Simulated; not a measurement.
Values are calculated unless marked as measured or tabulated.
The titanium ion Ti3+, 19 electrons, occupied as [Ne] 3s2 3p5.5 3d1 4f0.5 (fractional occupations, a model configuration).

Level of theory: Dirac Kohn-Sham, BLYP, spin-unpolarised, spherical densities, finite nucleus; open shells fill j = l - 1/2 first; Fermi nuclear charge, rms radius 3.5921 fm (a radial shooting solver on a logarithmic mesh with Libxc functionals).

Energy parts (eV):
total: -23154.476
kinetic: 23383.906
electron-nucleus: -54327.500
Hartree: 8906.301
exchange-correlation: -1117.183

Orbitals (lengths in bohr, moments of r in powers of bohr; <r^-3> diverges for s and p1/2):
orbital  occ.  eigenvalue (eV)   <r^-3>
1s1/2       2        -4912.427        -
2s1/2       2        -578.9335        -
2p1/2       2        -490.3821        -
2p3/2       4        -484.5972    260.5
3s1/2       2        -101.1577        -
3p1/2       2         -77.3952        -
3p3/2     3.5         -76.6758    32.59
3d3/2       1         -40.3230    2.844
3d5/2       0         -40.2532    2.816
4f5/2     0.5         -10.6894  0.02743
4f7/2       0         -10.6891  0.02742

The highest occupied level is 4f5/2 at -10.689 eV. The configuration is held as typed, so some empty levels lie below it. Summed over all electrons, <r^2> = 23.48 bohr^2, which gives a Langevin (diamagnetic) susceptibility term of -18.6 x 10^-6 cm^3/mol. The density falls to 0.001 e/bohr^3 at r = 3.22 bohr.

The calculation behind this needed 0.09 s of wall time on one thread (processor not recorded).
